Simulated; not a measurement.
Reactions of B₃F₂H₃, SMILES `BB(F)BF`.

Gas-phase electronic energies from the program, PBE0-D4/def2-TZVP geometries. CCSD(T)/CBS adds triple-zeta CCSD(T) − MP2 to the extrapolated MP2 energy (def2 sets, frozen cores). This one scheme is used for every species. DFT in def2-TZVPP. For As, Ga, Ge outer-core shells are correlated without core-valence functions, which leaves a few kJ/mol of doubt a bond. Scalar relativity is left out up to krypton. One conformer a species, not always the lowest. Close contacts that the SMILES don't draw, and that count in the energies: H···B 1.36 Å in `B[As](C)[SiH3]`.

```csv
reaction,ωB97X-V (kJ/mol),ωB97M-V (kJ/mol),CCSD(T)/CBS(def2) (kJ/mol)
`BB(F)BF` + `C[AsH][SiH3]` → `B[As](C)[SiH3]` + `FBBF`,-57,-65,-69
`BB(F)BF` + dimethyl ether → `CBF` + `BB(F)OC`,-276,-286,-284
`BB(F)BF` + `[OH][Ga]([F])[F]` → `FBB(F)F` + `[BH2][Ga]([OH])[F]`,-116,-123,-124
`BB(F)BF` + `CCl` → `BCCl` + `FBBF`,-23,-26,-25
`BB(F)BF` + `O=COCF` → `BC(F)OC=O` + `FBBF`,-7,-10,-8
`BB(F)BF` + `FC[SiH2]S` → `BC[SiH2]S` + `FBB(F)F`,-311,-321,-325
`BB(F)BF` + `BN` → `FBBF` + `BNB`,-122,-126,-127
`BB(F)BF` + `OCCO` → `BOCCO` + `FBBF`,-161,-165,-165
`BB(F)BF` + `C[NH][GeH3]` → `B[N](C)[GeH3]` + `FBBF`,-175,-182,-183
```

Largest T1 diagnostic: 0.015, for `BC(F)OC=O`.

Wall-clock times of runs on species here: PBE0-D4/def2-TZVP vibrational analysis (17 runs), 9 s to 3.4 min each. They ran on 2 to 4 threads of various AMD EPYC and Arm Neoverse processors (where recorded), plus one NVIDIA H100 GPU for one of the runs. Some shared hosts and GPUs; development build.
